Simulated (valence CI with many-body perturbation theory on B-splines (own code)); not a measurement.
# Bk LXXXIV: magnetic and hyperfine properties of the levels

Calculated by valence CI with perturbative core correlation (CI+MBPT): four valence electrons over a frozen Dirac-Fock core [Ne], a basis of 11 s, 11 p, 10 d, 8 f, 5 g, 2 h functions for each j, with the one-electron correlation potential Σ1, the two-electron term Σ2, the three-electron term Σ3, Breit, model QED; selected CI, second order for the rest, scaled by the run's own slope (own B-spline code, finite nucleus).

No measured spectrum was set against this ion. As an estimate, large intervals hold to a few tenths of a per cent, small ones and those within an open d or f shell to about a per cent. Among the levels kept, up to 590 cm⁻¹ of a level comes from second order outside the variational space, and about a tenth of that is noise between levels of different J, which matters for small intervals.

A/g_I is the dipole constant over the nuclear g factor μ/I (μ in nuclear magnetons, uniformly magnetised nucleus), B/Q the quadrupole constant per barn. Both hold the static response of the core; the bare values leave it out. Large factors of s and p1/2 electrons are usually good to 5 to 10 %; those of open d and f shells near neutrality can be off by tens of per cent, and small factors of p3/2, d and f electrons come from cancelling terms and can be off by a factor of two or in sign, in half-filled shells by more. B is blank for J = 1/2, where it vanishes, and for nearly pure S terms. Energies count from the lowest level. Levels with J = 0 are left out.

Levels are named by their leading jj configuration (3d3/2^4 stands for four electrons in 3d with j = 3/2), which in mixed levels can hold well under half, so a name can repeat and another be missing. Letters in brackets count levels of one name in rising energy.

| Level | E (eV) | g | A/g_I (MHz) | A/g_I bare | B/Q (MHz/b) | B/Q bare |
| --- | --- | --- | --- | --- | --- | --- |
| (3s^2 3p1/2 3p3/2) J=1 | 1355.0 | 1.479 | -1580000 | -1560000 | 612000 | 606000 |
| (3s^2 3p1/2 3p3/2) J=2 | 1367.0 | 1.142 | 2710000 | 2670000 | 1180000 | 1170000 |
| (3s 3p1/2^2 3p3/2) J=2 | 1624.0 | 1.475 | 6480000 | 6370000 | 1170000 | 1160000 |
| (3s 3p1/2^2 3p3/2) J=1 | 1655.7 | 1.031 | -4470000 | -4380000 | 516000 | 512000 |
| (3s^2 3p1/2 3d3/2) J=2 | 1665.4 | 0.750 | 2590000 | 2560000 | 262000 | 266000 |
| (3s^2 3p1/2 3d3/2) J=1 | 1738.6 | 0.905 | -2930000 | -2870000 | 260000 | 260000 |
| (3s 3p1/2^2 3d3/2) J=1 | 1941.3 | 0.460 | -5800000 | -5680000 | 110000 | 112000 |
| (3s 3p1/2^2 3d3/2) J=2 | 1952.5 | 1.090 | 6380000 | 6280000 | 216000 | 221000 |
| (3s^2 3p1/2 3d5/2) J=2 | 1977.1 | 1.269 | -1320000 | -1290000 | 185000 | 188000 |
| (3s^2 3p1/2 3d5/2) J=3 | 1980.6 | 1.088 | 1620000 | 1600000 | 206000 | 209000 |
| (3s 3p1/2^2 3d5/2) J=3 | 2246.6 | 1.318 | 4210000 | 4150000 | 200000 | 203000 |
| (3s 3p1/2^2 3d5/2) J=2 | 2267.3 | 1.032 | -3970000 | -3890000 | 164000 | 167000 |
| (3s^2 3p3/2^2) J=2 | 2733.8 | 1.306 | 573000 | 569000 | 40800 | 40300 |
| (3s 3p1/2 3p3/2^2) J=2 [a] | 2961.8 | 1.507 | 3620000 | 3570000 | 111000 | 110000 |
| (3s 3p1/2 3p3/2^2) J=3 | 2990.0 | 1.297 | 5760000 | 5670000 | 57600 | 57200 |
| (3s 3p1/2 3p3/2^2) J=2 [b] | 3018.9 | 1.097 | 951000 | 945000 | -12300 | -11900 |
| (3s 3p1/2 3p3/2^2) J=1 [a] | 3023.3 | 1.233 | 3260000 | 3220000 | -766000 | -759000 |
| (3s 3p1/2 3p3/2^2) J=1 [b] | 3044.2 | 1.312 | 5550000 | 5460000 | 704000 | 697000 |
| (3s^2 3p3/2 3d3/2) J=3 | 3074.5 | 1.059 | 661000 | 661000 | 1380000 | 1370000 |
| (3s^2 3p3/2 3d3/2) J=1 | 3090.1 | 1.125 | 844000 | 840000 | -632000 | -628000 |
| (3s^2 3p3/2 3d3/2) J=2 | 3092.6 | 1.045 | -288000 | -271000 | -64800 | -64200 |
| (3s 3p1/2 3p3/2 3d3/2) J=2 [a] | 3256.4 | 1.088 | 1410000 | 1400000 | -76100 | -75400 |
| (3s 3p1/2 3p3/2 3d3/2) J=1 [a] | 3266.2 | 1.087 | 2050000 | 2030000 | -551000 | -548000 |
| (3s 3p1/2 3p3/2 3d3/2) J=3 [a] | 3274.5 | 1.101 | 3670000 | 3620000 | 501000 | 499000 |
| (3p1/2^2 3p3/2^2) J=2 | 3297.7 | 1.242 | 3080000 | 3030000 | -58900 | -60000 |
| (3s 3p1/2 3p3/2 3d3/2) J=4 | 3299.5 | 1.121 | 4540000 | 4470000 | 1320000 | 1320000 |
| (3s 3p1/2 3p3/2 3d3/2) J=2 [b] | 3316.8 | 0.901 | 3080000 | 3040000 | -430000 | -425000 |
| (3s^2 3p3/2 3d5/2) J=4 | 3323.5 | 1.226 | 286000 | 289000 | 1470000 | 1460000 |
| (3s 3p1/2 3p3/2 3d3/2) J=3 [b] | 3330.6 | 1.147 | 3230000 | 3190000 | 962000 | 956000 |
| (3s 3p1/2 3p3/2 3d3/2) J=1 [b] | 3337.7 | 1.477 | 9300000 | 9150000 | 424000 | 421000 |
| (3s^2 3p3/2 3d5/2) J=2 | 3338.9 | 1.200 | 170000 | 176000 | -798000 | -788000 |
| (3s 3p1/2 3p3/2 3d3/2) J=3 [c] | 3341.3 | 1.010 | 1220000 | 1210000 | 1060000 | 1060000 |
| (3s 3p1/2 3p3/2 3d3/2) J=1 [c] | 3343.1 | 0.915 | 8110000 | 7980000 | 235000 | 234000 |
| (3s 3p1/2 3p3/2 3d3/2) J=2 [c] | 3347.5 | 1.264 | 1780000 | 1760000 | 612000 | 604000 |

Time and hardware: the run behind this took 1.7 min on one thread of Arm Neoverse V2. The host was shared, so the time is rough.
